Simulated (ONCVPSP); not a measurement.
## Pseudopotential generation for Zr: ONCV, PBEsol, scalar-relativistic.

ONCVPSP 4.0.1 input, shortened (lines: element, Z, core and valence counts, functional; n l f; lmax; l rc ep ncon nbas qcut; lloc lpopt rc5 dvloc0; l nproj debl; icmod fcfact rcfact), PBEsol, scalar-relativistic:

```
  Zr 40.00    7    3  -116133      upf
    1    0    2.00
    2    0    2.00
    2    1    6.00
    3    0    2.00
    3    1    6.00
    3    2   10.00
    4    0    2.00
    4    1    6.00
    4    2    2.00
    5    0    2.00
    2
    0    3.00    0.00    3    7    2.50
    1    1.60    0.00    4    7    8.20
    2    2.50    0.00    4    9    5.10
    4    1    1.30    3.00
    0    3    1.20
    1    2    1.00
    2    3    0.40
    3    2.00    1.70
```

All-electron outer shells of the reference configuration (PBEsol, scalar-relativistic, ld1.x):

| shell | level (eV) | outermost node (bohr) | outermost maximum (bohr) |
| --- | --- | --- | --- |
| 4s | -54.46 | 0.55 | 1.08 |
| 4p | -32.43 | 0.56 | 1.17 |
| 5s | -4.46 | 1.47 | 3.15 |
| 4d | -3.61 | 0.58 | 1.61 |

(1) Does the generator finish with these settings?

Answers

(1) No. ONCVPSP 4.0.1 stopped with "ERROR pspot: first pseudo wave function has node, program will stop": the optimised pseudo-wave of the first projector has a node, so the radial equation cannot be inverted for a potential. It happened in the s channel.

Cost: the ONCVPSP run behind this lasted 0.38 s of wall time on one thread (processor not recorded).
